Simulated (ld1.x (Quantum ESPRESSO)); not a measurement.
**B (Z = 5): PAW pseudisation with LDA (PZ), non-relativistic reference atom.**

- Element: B (Z = 5)
- Generator: ld1.x (Quantum ESPRESSO) 7.5
- Type: PAW
- Functional: LDA (PZ)
- Relativity: non-relativistic
- Frozen core: [He]
- Valence charge: 3
- Reference configuration: 2s2 2p0.5 (charge +0.5)
- Partial waves: 2s (bound): rcut 1.05, rcutus 1.30 bohr; 2s channel at 3.45 Ry: rcut 1.05, rcutus 1.30 bohr; 2p (bound): rcut 2.60, rcutus 3.05 bohr; 2p channel at -0.25 Ry: rcut 2.60, rcutus 3.05 bohr
- Local potential: all-electron potential smoothed inside 2.15 bohr (lloc = -1)
- Core correction: Bessel-smoothed model core inside 0.90 bohr
- Augmentation charge: BESSEL, radius 1.10 bohr

All-electron outer shells of the reference configuration (LDA (PZ), non-relativistic, ld1.x):

| shell | level (eV) | outermost node (bohr) | outermost maximum (bohr) |
| --- | --- | --- | --- |
| 2s | -14.05 | 0.46 | 1.48 |
| 2p | -8.20 | – | 1.48 |

Q: Does the generator finish with these settings?

A: Yes, a potential is produced and its reference levels are reproduced.

Q: Estimate the cutoffs (Ry, on a coarse ladder) from which the occupation-weighted sum of valence levels, in a spherical-Bessel basis at the reference potential, stays within 10 and 1 mRy of its value at 400 Ry.

A: 15 Ry and 21 Ry.

Q: Does the potential have ghost states?

A: No extra level below or beside the all-electron valence levels (s, p, d, f tested).

Q: Is the overlap operator S = 1 + Σ q|β⟩⟨β| positive definite (Bessel basis up to 400 Ry)?

A: Yes: its lowest eigenvalue is 0.71 (s channel).

Q: Which valence shell sets the plane-wave cutoff?

A: 2s: its level needs 21 Ry to come within 1 mRy, against 8 Ry for 2p.

Its largest configuration-test error is +11 meV (2s2 2p1). Test run stopped at test 2 of 9 (negative rho).

Run time: the calculation behind this took 0.61 s on one thread (processor not recorded).
